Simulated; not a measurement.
Cm4+, configuration [Rn] 5f6.

Method: scalar-relativistic Kohn-Sham, BLYP, spin-polarised, spherical densities, finite nucleus; open shells are filled with parallel spins first (spin-orbit coupling, left out, can overturn this in heavy ions); Fermi nuclear charge, rms radius 5.8153 fm; computed with a radial shooting solver on a logarithmic mesh with Libxc functionals.

Energy parts (eV):
| part | energy |
|---|---|
| total | -848939.06 |
| kinetic | 1015884.16 |
| electron-nucleus | -2160902.89 |
| Hartree | 309953.32 |
| exchange-correlation | -13873.65 |

Orbitals (lengths in bohr, moments of r in powers of bohr; <r^-3> diverges for s and p1/2):
| orbital | occ. | eigenvalue (eV) | <1/r> | <r^2> | <r^4> | <r^-3> |
|---|---|---|---|---|---|---|
| 1s up | 1 | -128753.2 | 132.6 | 0.0002317 | 1.557e-07 | - |
| 1s down | 1 | -128753.2 | 132.6 | 0.0002317 | 1.557e-07 | - |
| 2s up | 1 | -24512.72 | 31.29 | 0.003441 | 0.00002087 | - |
| 2s down | 1 | -24512.70 | 31.29 | 0.003441 | 0.00002087 | - |
| 2p up | 3 | -20069.12 | 25.51 | 0.003148 | 0.00001984 | 57050 |
| 2p down | 3 | -20069.09 | 25.51 | 0.003148 | 0.00001984 | 57060 |
| 3s up | 1 | -6307.779 | 11.49 | 0.02205 | 0.0007340 | - |
| 3s down | 1 | -6307.007 | 11.49 | 0.02205 | 0.0007339 | - |
| 3p up | 3 | -5086.286 | 9.879 | 0.02404 | 0.0009043 | 14070 |
| 3p down | 3 | -5085.473 | 9.880 | 0.02404 | 0.0009042 | 14070 |
| 3d up | 5 | -4091.921 | 9.118 | 0.02010 | 0.0007023 | 1502 |
| 3d down | 5 | -4091.283 | 9.119 | 0.02009 | 0.0007021 | 1502 |
| 4s up | 1 | -1679.846 | 5.030 | 0.1008 | 0.01450 | - |
| 4s down | 1 | -1679.346 | 5.029 | 0.1008 | 0.01450 | - |
| 4p up | 3 | -1281.296 | 4.376 | 0.1190 | 0.02057 | 3786 |
| 4p down | 3 | -1280.879 | 4.376 | 0.1189 | 0.02056 | 3785 |
| 4d up | 5 | -903.2500 | 3.952 | 0.1291 | 0.02551 | 371.5 |
| 4d down | 5 | -902.7866 | 3.952 | 0.1290 | 0.02547 | 371.4 |
| 4f up | 7 | -511.4946 | 3.613 | 0.1250 | 0.02741 | 84.57 |
| 4f down | 7 | -510.7541 | 3.613 | 0.1249 | 0.02731 | 84.56 |
| 5s up | 1 | -415.2643 | 2.301 | 0.4208 | 0.2472 | - |
| 5s down | 1 | -412.8159 | 2.308 | 0.4187 | 0.2448 | - |
| 5p up | 3 | -289.4406 | 1.973 | 0.5377 | 0.4109 | 940.3 |
| 5p down | 3 | -286.2876 | 1.981 | 0.5349 | 0.4068 | 949.2 |
| 5d up | 5 | -162.9701 | 1.653 | 0.7308 | 0.7987 | 76.91 |
| 5d down | 5 | -159.2469 | 1.660 | 0.7279 | 0.7954 | 77.70 |
| 5f up | 6 | -47.3660 | 1.147 | 1.543 | 4.411 | 9.384 |
| 5f down | 0 | -43.7115 | 1.133 | 1.619 | 5.018 | 9.189 |
| 6s up | 1 | -95.8672 | 1.007 | 1.933 | 5.279 | - |
| 6s down | 1 | -92.5788 | 0.9954 | 1.970 | 5.506 | - |
| 6p up | 3 | -64.0319 | 0.8115 | 2.848 | 11.70 | 168.6 |
| 6p down | 3 | -61.6269 | 0.7962 | 2.939 | 12.52 | 160.1 |

The highest occupied level is 5f up at -47.366 eV. For comparison, the ionisation energy in NIST's Atomic Spectra Database is 51 eV (theoretical). In exact Kohn-Sham theory the highest level is minus the ionisation energy, but local and semilocal functionals leave it too shallow, through self-interaction and a potential that decays too fast; potentials with the right tail come closer. The electron density at the nucleus is 9.655e+06 e/bohr^3 (large components only). Spin moment in Bohr magnetons: 6. Summed over all electrons, <r^2> = 46.24 bohr^2, which gives a Langevin (diamagnetic) susceptibility term of -36.6 x 10^-6 cm^3/mol.

Time and hardware: the calculation behind this needed 0.25 s of wall time on one thread (processor not recorded).
